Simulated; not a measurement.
Species: Pu IV. Configuration: [Rn] 5f4.75 7s0.25 (fractional occupations, a model configuration). Calculated with a radial shooting solver on a logarithmic mesh with Libxc functionals: Dirac Kohn-Sham, PW91, spin-unpolarised, spherical densities, finite nucleus; open shells fill j = l - 1/2 first; Fermi nuclear charge, rms radius 5.8948 fm.

Normalised radial functions P(r) = r R(r) (large component), r in bohr:

```
   r/bohr * 5d3/2, o 7s1/2 (the largest magnitude, 1.27, reaches the edge; | marks zero, & curves that meet)
 0.001001                             *o
 0.001367                             *o
 0.001867                             *o
 0.002551                             *o
 0.003485                             *o
 0.004761                             *o
 0.006505                             *o
 0.008887                             *o
  0.01214                             o*
  0.01659                             o*
  0.02266                            o| *
  0.03096                           o |   *
  0.04229                           o |     *
  0.05777                             o        *
  0.07893                             | o        *
   0.1078                             |  o     *
   0.1473                             *o
   0.2013                  *       o  |
   0.2749              *           o  |
   0.3756                        *    | o
   0.5131                             |    o         *
    0.701                             |o                         *
   0.9577                      o      |                      *
    1.308                       o     |           *
    1.787                             |  &
    2.442                             |*           o
    3.336                             *             o
    4.558                             *       o
    6.226                             * o
    8.506                             &
```

5d3/2: eigenvalue -139.89 eV, 2 radial nodes at r = 0.149, 0.405 bohr, <r> = 0.826 bohr, 90 % of the charge inside 1.20 bohr. 7s1/2: eigenvalue -23.087 eV, 6 radial nodes at r = 0.0148, 0.0612, 0.157, 0.344, 0.725, 1.64 bohr, <r> = 3.20 bohr, 90 % of the charge inside 4.51 bohr.

Time and hardware: the run behind this needed 0.23 s of wall time on one thread (processor not recorded).
